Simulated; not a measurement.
Reactions of `F[SiH]1CO1`.

Gas-phase electronic energies from the program, PBE0-D4/def2-TZVP geometries. CCSD(T)/CBS adds triple-zeta CCSD(T) − MP2 to the extrapolated MP2 energy (def2 sets, frozen cores). This one scheme is used for every species. Functionals use def2-TZVPP. Elements past krypton have def2 core potentials. For Br, Te outer-core shells are correlated without core-valence functions, which leaves a few kJ/mol of doubt a bond. Scalar relativity is left out up to krypton. One conformer a species, not always the lowest.

```tsv
reaction	CCSD/CBS(def2) (kJ/mol)	B2PLYP (kJ/mol)	CCSD(T)/CBS(def2) (kJ/mol)
`F[SiH]1CO1` + HBr → `Br[SiH]1CO1` + H–F	44	51	41
`F[SiH]1CO1` + `NC(S)N[SiH3]` → `[SiH3]N[SiH]1CO1` + `NC(F)S`	74	70	75
`F[SiH]1CO1` + `ClC[TeH]` → `[TeH][SiH]1CO1` + `FCCl`	118	112	116
`F[SiH]1CO1` + HCl → `Cl[SiH]1CO1` + H–F	42	46	39
```

Largest T1 diagnostic: 0.013, for `F[SiH]1CO1`.

Wall times of runs on species here: PBE0-D4/def2-TZVP vibrational analysis (10 runs), 1.2 s to 4.2 min each. They ran on 2 to 4 threads of various AMD EPYC and Arm Neoverse processors (where recorded). Some shared hosts; development build.
